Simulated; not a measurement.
Reactions of CH8SiSn, SMILES `[CH3][SnH2][SiH3]`.

Calculated with an electronic-structure code (gas phase, PBE0-D4/def2-TZVP geometries, no zero-point term in ΔE). CCSD(T)/CBS adds triple-zeta CCSD(T) − MP2 to the extrapolated MP2 energy (def2 sets, frozen cores). This one scheme is used for every species. DFT in def2-TZVPP. def2 core potentials past Kr. For Ge, Sn outer-core shells are correlated without core-valence functions, which leaves a few kJ/mol of doubt a bond. Scalar relativity is left out up to krypton. Each species was taken in one conformer, which may not be the lowest.

```
                                                                                    reaction  ωB97X-V (kJ/mol)  MP2/CBS(def2) (kJ/mol)  CCSD(T)/CBS(def2) (kJ/mol)
           `[CH3][SnH2][SiH3]` + `CC[SiH](Cl)OC` → `CC[SiH](Cl)O[SiH3]` + `[CH3][SnH2][CH3]`              -148                    -169                        -158
`[CH3][SnH2][SiH3]` + `[CH3][Al]([OH])[SiH3]` → `[CH3][Al]([SiH3])[O][SiH3]` + `[CH3][SnH3]`               -82                     -78                         -77
       `[CH3][SnH2][SiH3]` + `C[SiH2][NH][GeH3]` → `[SiH3][NH][GeH3]` + `C[SiH2][SnH2][CH3]`                 9                       7                           8
                                                       `[CH3][SnH2][SiH3]` → `C[SiH2][SnH3]`               -16                      -9                         -11
                            `[CH3][SnH2][SiH3]` + `N[SiH3]` → `[SiH3][NH][SnH2][SiH3]` + CH₄               -29                     -31                         -30
         `[CH3][SnH2][SiH3]` + `O[SiH2][SiH](O)F` → `[CH3][SnH2][SiH2]O` + `O[SiH](F)[SiH3]`                 6                       5                           5
```

Largest T1 diagnostic: 0.013, for `[CH3][Al]([OH])[SiH3]`.

Wall times of runs on species here (5 to 15 atoms): PBE0-D4/def2-TZVPP single point (17 runs), 0.25 to 38 s each on 2 to 4 threads, plus one NVIDIA H100 GPU for 3 of the runs; PBE0-D4/def2-TZVP vibrational analysis (13 runs), 1.7 s to 5.3 min each on 2 to 4 threads, plus one NVIDIA H100 GPU for one of the runs. They ran on various AMD EPYC, Arm Neoverse and Intel Xeon processors (where recorded). Some hosts and some GPUs were shared, so the times are rough. The program was a development build.
